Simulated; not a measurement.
Stepwise reaction of `CO[SiH2]OC` with hydrogen chloride, as a gas-phase model of exchange steps in deposition or etching. ΔE in kJ/mol; ΔG adds harmonic PBE0-D4 terms to CCSD(T)/CBS, at 1 bar.

Computed with an electronic-structure code on PBE0-D4/def2-TZVP structures; ΔE is electronic, products minus reactants. CBS: MP2 limit from def2 TZ/QZ plus the TZ coupled-cluster correction, frozen cores. This one scheme is used for every species. Functionals use def2-TZVPP. B3LYP here is the variant with VWN-RPA as its local correlation; programs differ in this. One conformer a species, not always the lowest.

| step | reaction | PBE-D4 | B3LYP-D4 | ωB97M-V | CCSD(T)/CBS | ΔG(600 K) |
| --- | --- | --- | --- | --- | --- | --- |
| 1 | `CO[SiH2]OC` + HCl → `CO[SiH2]Cl` + CH₃OH | -4.7 | 3.8 | 1.3 | 2.1 | 0.1 |

**Question.** Give the row of step 2, `CO[SiH2]Cl` + HCl → `Cl[SiH2]Cl` + CH₃OH. (Best estimate.)

**Answer.** The program gave:
```json
{"step": "2", "reaction": "`CO[SiH2]Cl` + HCl → `Cl[SiH2]Cl` + CH₃OH", "PBE-D4": "2.5", "B3LYP-D4": "12.0", "ωB97M-V": "9.0", "CCSD(T)/CBS": "9.9", "ΔG(600 K)": "12.5"}
```

**Question.** By hand: ΔE of the 2 steps together at CCSD(T)/CBS.

**Answer.** (2.1) + (9.9) = 12.0 kJ/mol, or 6.0 kJ/mol a step.

In ΔE each step is higher than the one before. ΔG lies between 0.1 and 12.5 kJ/mol a step. PBE-D4 differs from CCSD(T)/CBS by -7.4 to -6.8 kJ/mol a step. Isolated molecules leave out the surface, adducts and barriers. Largest T1 diagnostic: 0.011.

Wall times of runs on species here (2 to 13 atoms): PBE-D4/def2-TZVPP single point (5 runs), 0.25 to 2.9 s each; B3LYP-D4/def2-TZVPP single point (5 runs), 0.25 to 5.5 s each; wB97M-V/def2-TZVPP single point (5 runs), 0.8 to 11 s each; PBE0-D4/def2-TZVP vibrational analysis (5 runs), 1.5 s to 3.4 min each. They ran on 2 to 4 threads of Intel Xeon Platinum 8259CL (where recorded). Some hosts were shared with other jobs. The program was a development build.
